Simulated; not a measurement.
System: CH₃FSi, charge 0, singlet. As in other halosilylenes, the singlet is the ground state. CH3FSi (SMILES C[Si]F).
B3LYP-D3(BJ)/def2-TZVP minimum from the program:
```
C
H 1 1.0918
H 1 1.0964 2 108.79
H 1 1.0964 2 108.79 3 -115.92
Si 1 1.8945 2 112.54 4 -122.04
F 5 1.6276 1 98.41 2 180.00
```
Charge 0, spin multiplicity 1.

Hartree-Fock and CCSD correlation energies in hartree. Open shells are spin-unrestricted; no spin-orbit coupling. Cores are frozen in correlated methods. No relativity. The restricted determinant of CH3FSi (C[Si]F, singlet) is unstable towards broken spin symmetry in at least one set run.

| basis | X | E(HF) | E(corr, CCSD) |
|---|---|---|---|
| cc-pV(T+d)Z | 3 | -428.07500 | -0.55743 |
| cc-pV(Q+d)Z | 4 | -428.09054 | -0.59482 |
| cc-pV(5+d)Z | 5 | -428.09409 | withheld |

Problem. Fit E(corr) = E∞ + A/X³ to X = 3 and 4, predict X = 5, and compare with the run.

Solution. A = (-0.55743 - (-0.59482))/(1/27 - 1/64) = 1.7462; E∞ = -0.59482 - A/64 = -0.62210; at X = 5, E∞ + A/125 = -0.60813. The run gave -0.60812, 0.01 mEh above the prediction. The same form on X = 4 and 5 gives E∞ = -0.62207, 0.03 mEh above the first estimate.
